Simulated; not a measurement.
Results of a calculation; reference values are marked as such.
Valence configurations of Cf II (all share [Rn]). Code: a radial shooting solver on a logarithmic mesh with Libxc functionals. Model: Dirac Kohn-Sham, PBE, spin-unpolarised, spherical densities, finite nucleus; open shells fill j = l - 1/2 first; Fermi nuclear charge, rms radius 5.84 fm (estimated from 0.836 A^(1/3) + 0.57 fm). Energies are relative to 5f10 7s1; eigenvalues in eV.

valence          E (eV)  e(5f5/2)  e(5f7/2)  e(6d3/2)  e(7p1/2)  e(7s1/2)
5f10 7s1          0.000   -11.274    -9.664         -         -    -9.334
5f8 7s1 7p2      17.569   -24.813   -22.993         -    -8.765   -13.238
5f8.5 7s1 7p1.5  11.167   -21.283   -19.515         -    -8.118   -12.324
5f9.5 6d0.5 7s1   1.739   -13.223   -11.566    -7.445         -    -9.721
5f8 6d2 7s1      10.982   -19.293   -17.492    -9.215         -   -10.672
5f9 6d1 7s1       4.131   -15.213   -13.508    -8.052         -   -10.070
5f10 6d1          2.611   -10.121    -8.517    -6.098         -         -
5f9 7s1 7p1       6.151   -17.836   -16.120         -    -7.434   -11.371
5f8.5 6d1 7p1.5  12.298   -19.600   -17.841   -10.330    -7.625         -
5f7 6d2 7s1 7p1  24.477   -26.307   -24.405   -12.263    -8.073   -12.501

NIST lists [Rn] 5f10 7s1 as the ground configuration; this level of theory agrees among the configurations tried. The energies are those of spherical spin-averaged densities, not of single terms.

Run times: 10 timed runs behind this needed 0.26 to 0.32 s of wall time each (median 0.3 s), on one thread (processor not recorded).
